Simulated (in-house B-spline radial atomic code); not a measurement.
Spin-orbit splittings of orbital energies (j = l + 1/2 less j = l - 1/2) and ratios of mean radii (lower j over upper j) along the 10-electron series, configuration [He] 2s2 2p6. Computed with a radial B-spline atomic code at the basis-set limit: Dirac-Hartree-Fock, average of the configuration, finite nuclei.

```tsv
ion	Z	splitting of 2p (eV)	radius ratio of 2p
Au69+	79	1904.88	0.87543
Hg70+	80	2020.71	0.87181
Tl71+	81	2142.46	0.86811
Pb72+	82	2270.39	0.86433
Bi73+	83	2404.78	0.86048
Po74+	84	2545.92	0.85655
At75+	85	2694.16	0.85254
Rn76+	86	2849.74	0.84846
Fr77+	87	3013.12	0.84428
Ra78+	88	3184.6	0.84003
Ac79+	89	3364.61	0.83568
Th80+	90	3553.42	0.83125
Pa81+	91	3751.68	0.82673
U82+	92	3959.52	0.82211
Np83+	93	4177.83	0.8174
Pu84+	94	4406.63	0.81259
Am85+	95	4646.84	0.80768
Cm86+	96	4899.02	0.80266
Bk87+	97	?	?
Cf88+	98	?	?
Es89+	99	5732.32	0.78697
Fm90+	100	6037.99	0.78151
Md91+	101	?	?
No92+	102	6695.87	0.77024
Lr93+	103	7049.55	0.76442
Rf94+	104	7421.17	0.75847
```

(1) Fill in the row of Bk87+.

(2) Fill in the row of Cf88+.

(3) Fill in the row of Md91+.

(4) With what power of Z does the column «splitting of 2p (eV)» change over this range?

## Answers

(1) splitting of 2p (eV): 5163.52; radius ratio of 2p: 0.79754.

(2) splitting of 2p (eV): 5441.04; radius ratio of 2p: 0.79231.

(3) splitting of 2p (eV): 6358.92; radius ratio of 2p: 0.77594.

(4) A fit of the logarithm of its size against log Z from Z = 79 to 104 has slope 4.94. An unscreened hydrogenic electron would give 4 at low Z; screening and relativity both raise the apparent power.

Timing: 26 timed runs behind this took 0.16 to 0.64 s of wall time each (median 0.36 s), on one thread (processor not recorded).
